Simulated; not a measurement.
The lutetium ion Lu+, configuration [Xe] 4f14 6s1.75 5d0.25 (fractional occupations, a model configuration). Method: scalar-relativistic Kohn-Sham, BLYP, spin-polarised, spherical densities, finite nucleus; open shells are filled with parallel spins first (spin-orbit coupling, left out, can overturn this in heavy ions); Fermi nuclear charge, rms radius 5.37 fm; computed with a radial shooting solver on a logarithmic mesh with Libxc functionals.

Local quantities along the radius. ELF = 1/(1 + alpha^2) is the electron localisation function; alpha = (tau - tau_W)/tau_unif compares the Pauli kinetic energy density with that of the uniform gas (summed over spins); 4 pi r^2 rho is in e/bohr; r v_xc is r times the local exchange-correlation potential of spin up (hartree bohr). tau is taken from the large components.

| r (bohr) | ELF | alpha | 4 pi r^2 rho | r v_xc |
|---|---|---|---|---|
| 0.001814 | 0.999 | 0.02720 | 15.81 | -0.1730 |
| 0.002478 | 0.999 | 0.03131 | 24.51 | -0.2076 |
| 0.003385 | 0.999 | 0.03833 | 36.71 | -0.2508 |
| 0.004625 | 0.997 | 0.05075 | 52.42 | -0.3023 |
| 0.006319 | 0.995 | 0.07431 | 70.25 | -0.3602 |
| 0.008701 | 0.985 | 0.1254 | 86.86 | -0.4213 |
| 0.01189 | 0.944 | 0.2432 | 95.83 | -0.4749 |
| 0.01624 | 0.776 | 0.5373 | 94.09 | -0.5145 |
| 0.02219 | 0.442 | 1.124 | 86.65 | -0.5410 |
| 0.03031 | 0.339 | 1.398 | 88.67 | -0.5862 |
| 0.04174 | 0.570 | 0.8690 | 110.1 | -0.7256 |
| 0.05702 | 0.742 | 0.5895 | 128.9 | -0.8606 |
| 0.0779 | 0.593 | 0.8283 | 116.7 | -0.9049 |
| 0.1064 | 0.342 | 1.386 | 98.55 | -0.9137 |
| 0.1466 | 0.597 | 0.8217 | 113.1 | -1.117 |
| 0.2002 | 0.711 | 0.6376 | 105.5 | -1.214 |
| 0.2735 | 0.302 | 1.520 | 63.09 | -1.084 |
| 0.3737 | 0.484 | 1.033 | 62.42 | -1.246 |
| 0.5105 | 0.710 | 0.6394 | 63.93 | -1.420 |
| 0.7031 | 0.473 | 1.056 | 35.26 | -1.272 |
| 0.9605 | 0.372 | 1.300 | 18.29 | -1.147 |
| 1.312 | 0.552 | 0.9008 | 10.67 | -1.096 |
| 1.793 | 0.372 | 1.299 | 4.318 | -0.9121 |
| 2.449 | 0.139 | 2.484 | 1.502 | -0.7554 |
| 3.373 | 0.488 | 1.024 | 0.7320 | -0.6810 |
| 4.608 | 0.853 | 0.4149 | 0.2570 | -0.5511 |
| 6.295 | 0.639 | 0.7511 | 0.03610 | -0.3758 |
| 8.6 | 0.030 | 5.709 | 0.001481 | -0.2153 |

On this mesh the ELF has minima near r = 0.030, 0.11, 0.32, 0.82, 2.4 bohr, which separate the shells, and maxima near 0.057 (0.74), 0.17 (0.71), 0.51 (0.71), 1.3 (0.55), 4.6 (0.85).

Timing: the run behind this took 0.49 s of wall time on one thread (processor not recorded).
